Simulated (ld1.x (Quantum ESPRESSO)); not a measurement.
LDA (PZ) PAW dataset for lanthanum, scalar-relativistic all-electron reference.

lanthanum, PAW, made with ld1.x (Quantum ESPRESSO) 7.5 (LDA (PZ), scalar-relativistic). Core [Xe], reference 4f0 5d1 6s0 6p0 (charge +2). Waves: 6s (bound, empty): rcut 2.85, rcutus 3.15 bohr; 6s channel at 3.2 Ry: rcut 2.85, rcutus 3.15 bohr; 6p (bound, empty): rcut 3.30, rcutus 4.10 bohr; 6p channel at -0.35 Ry: rcut 3.30, rcutus 4.10 bohr; 5d (bound): rcut 1.70, rcutus 2.25 bohr; 5d channel at 1.5 Ry: rcut 1.70, rcutus 2.25 bohr; 4f (bound, empty): rcut 1.20, rcutus 1.60 bohr; 4f channel at 3.35 Ry: rcut 1.20, rcutus 1.60 bohr. Local part: all-electron potential smoothed inside 3.70 bohr (lloc = -2). Core correction: Bessel-smoothed model core inside 1.30 bohr. Augmentation charge: BESSEL, radius 1.15 bohr.

All-electron outer shells of the reference configuration (LDA (PZ), scalar-relativistic, ld1.x):

```csv
shell,level (eV),outermost node (bohr),outermost maximum (bohr)
5s,-51.77,0.77,1.41
5p,-35.08,0.83,1.58
4f,-17.32,–,0.75
5d,-14.87,0.95,2.16
6s,-13.69,1.83,3.39
6p,-9.95,2.13,4.03
```

Problem. Does the generator finish with these settings?

Solution. No. ld1.x (Quantum ESPRESSO) 7.5 stopped with "new_paw_hamiltonian: negative rho": the spherical valence density built from the smooth waves and the augmentation charge turned negative at some radius.

Run time: the run behind this lasted 0.19 s of wall time on one thread (processor not recorded).
